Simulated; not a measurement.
All-electron atom: neutral uranium in [Rn] 5f3 7s2 7d1 (not the ground configuration). All-electron calculation, scalar-relativistic Kohn-Sham, exchange-only r2SCAN, spin-polarised, spherical densities, finite nucleus; open shells are filled with parallel spins first (spin-orbit coupling, left out, can overturn this in heavy ions); meta-GGA in the generalised Kohn-Sham scheme; Fermi nuclear charge, rms radius 5.8571 fm. Program: a radial shooting solver on a logarithmic mesh with Libxc functionals.

X-ray form factor f0, the Fourier transform of the density (f0(0) = 92):

| sin(theta)/lambda (1/angstrom) | f0 (electrons) |
|---|---|
| 0.05 | 89.471 |
| 0.1 | 85.863 |
| 0.15 | 81.501 |
| 0.2 | 77.050 |
| 0.25 | 72.720 |
| 0.3 | 68.621 |
| 0.4 | 61.388 |
| 0.5 | 55.372 |
| 0.6 | 50.228 |
| 0.8 | 41.812 |
| 1 | 35.386 |
| 1.25 | 29.196 |
| 1.5 | 24.278 |
| 2 | 17.597 |

The calculation behind this took 0.31 s (wall time) on one thread of Intel Xeon Platinum 8488C. The host was shared, so the time is rough.
